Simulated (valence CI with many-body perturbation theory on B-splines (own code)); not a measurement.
## Sg⁸⁵⁺: one-electron terms

Calculated by relativistic CI+MBPT: three valence electrons over a frozen Dirac-Fock core [Ar], radial functions for each j: 7 s, 7 p, 8 d, 6 f, 4 g, 1 h, with the one-electron correlation potential Σ1 (screened to all orders), the two-electron term Σ2, the three-electron term Σ3, Breit, model QED; selected single and double excitations, second order for the rest, scaled by the run's own slope (own B-spline code, finite nucleus).

The last digits are not significant, and no measured levels were compared; by estimate large intervals hold to a few tenths of a per cent, small ones and those within an open d or f shell to about a per cent. Excitations out of the core, of the other parity, are not computed and may begin above about 379 eV (a cautious bound); beyond it only levels of the ground parity were kept, without lifetimes. Only levels of the ground parity were solved; by the run's estimate the other parity begins above the list, which can be wrong where configurations are misplaced.

These are the spectroscopic orbitals of the CI (the correlating ones are not listed), shaped by the core and the other valence electrons. h is the expectation value of the core's Dirac-Fock operator, without the valence repulsion; Σ1 is computed up to l = 3 at one energy for each symmetry, that of its lowest orbital but kept below the first core excitation, so for empty shells it is not the orbital's own correlation shift; Breit and QED include the response of the core.

| Orbital | h (hartree) | Σ1 (cm⁻¹) | Breit (cm⁻¹) | QED (cm⁻¹) | ⟨r⟩ (bohr) |
| --- | --- | --- | --- | --- | --- |
| 4s1/2 | -304.82 | -10650 | 75875 | 58933 | 0.2186 |
| 5s1/2 | -186.32 | -3971 | 35388 | 28530 | 0.3582 |
| 6s1/2 | -125.51 | -1973 | 19026 | 15830 | 0.5329 |
| 4p1/2 | -299.09 | -12771 | 120505 | 12526 | 0.2118 |
| 5p1/2 | -183.5 | -4682 | 57483 | 6118 | 0.3528 |
| 6p1/2 | -123.92 | -2337 | 30639 | 3412 | 0.5288 |
| 4p3/2 | -268.43 | -10159 | 52415 | 13197 | 0.2381 |
| 5p3/2 | -168.49 | -4019 | 26093 | 6663 | 0.3856 |
| 6p3/2 | -115.49 | -2059 | 17374 | 3796 | 0.5685 |
| 3d3/2 | -477.99 | -24899 | 125645 | -5328 | 0.1046 |
| 4d3/2 | -261.29 | -12869 | 49360 | -1073 | 0.2209 |
| 5d3/2 | -165.03 | -5078 | 24478 | -377 | 0.3711 |
| 3d5/2 | -462.78 | -17982 | 68072 | 1804 | 0.1099 |
| 4d5/2 | -255.21 | -11081 | 27066 | 1522 | 0.2274 |
| 5d5/2 | -161.95 | -4240 | 13394 | 902 | 0.3791 |
| 4f5/2 | -249.27 | -31018 | 10337 | -1946 | 0.1981 |
| 5f5/2 | -159.2 | -11701 | 4562 | -914 | 0.3517 |
| 4f7/2 | -246.88 | -20411 | 2878 | -484 | 0.2013 |
| 5f7/2 | -157.93 | -7855 | 1562 | -171 | 0.3555 |
| 5g7/2 | -156.37 |  | 1040 | -343 | 0.3139 |
| 5g9/2 | -155.72 |  | 107 | 45.3 | 0.3160 |

Among the shells of the start configuration 3d3, Σ1 is largest in size for 3d3/2, where it is 0.024 % of h.

Lowest root of each symmetry, sizes in configuration state functions:

```csv
J,Parity,Roots,Reference,Variational,Second order,Change by selected CI (cm⁻¹),Change by second order (cm⁻¹)
1/2,even,2,54,2145,222,-8098,0
3/2,even,4,90,3870,320,-8698,0
5/2,even,3,102,4382,721,-6291,0
7/2,even,3,89,4598,435,-7115,0
9/2,even,2,68,3797,481,-6630,0
11/2,even,1,37,2617,535,-6312,-1
```

The run behind this took 12 s (wall time) on one thread of Intel Xeon at 2.3 GHz. The host was shared with other jobs, which can slow a run.
